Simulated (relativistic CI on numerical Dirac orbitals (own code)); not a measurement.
**Radial parameters of Lr XCIX**

Method of calculation: Dirac-Coulomb-Breit CI, KLI orbitals optimised for each configuration, model QED (radiative potential, 1s self-energy scaled to tabulated hydrogen-like ionisation energies), unscaled Slater integrals (own radial code, finite nucleus).

Slater integrals F^k, G^k are unscaled and averaged over j, outside the closed core 1s2; ζ comes from projecting the Hamiltonian with its Breit term on Σ l·s of the shell.

- 2s2 2p: ζ(2p) = 3.9059e+07 cm⁻¹; <r>(2p) = 0.04335, <r^2>(2p) = 0.002345 (bohr units).
- 2s 2p2: F^2(2p,2p) = 2.0807e+06, G^1(2s,2p) = 2.3575e+06, ζ(2p) = 3.9044e+07 cm⁻¹; <r>(2s) = 0.04564, <r^2>(2s) = 0.002537, <r>(2p) = 0.04335, <r^2>(2p) = 0.002345 (bohr units).
- 2p3: F^2(2p,2p) = 2.0794e+06, ζ(2p) = 3.9031e+07 cm⁻¹; <r>(2p) = 0.04338, <r^2>(2p) = 0.002348 (bohr units).

Averages of the first 10 configurations, taken without configuration mixing, which lowers the lowest level and can move excited configurations by several eV; other configurations of the list can lie among them:

```tsv
Configuration	Parity	States	Average energy above the lowest level (eV)
2s2 2p	odd	6	4843.4
2s 2p2	even	30	10115.1
2p3	odd	20	15487.5
2s2 3s	even	2	24345.8
2s2 3p	odd	6	25926.9
2s2 3d	even	10	27008.1
2p2 3s	even	30	34910.3
2p2 3p	odd	90	36466.6
2p2 3d	even	150	37550.7
2s 2p 3s	odd	24	29577.5
```

Run time: the run behind this took 0.44 s of wall time on one thread (processor not recorded).
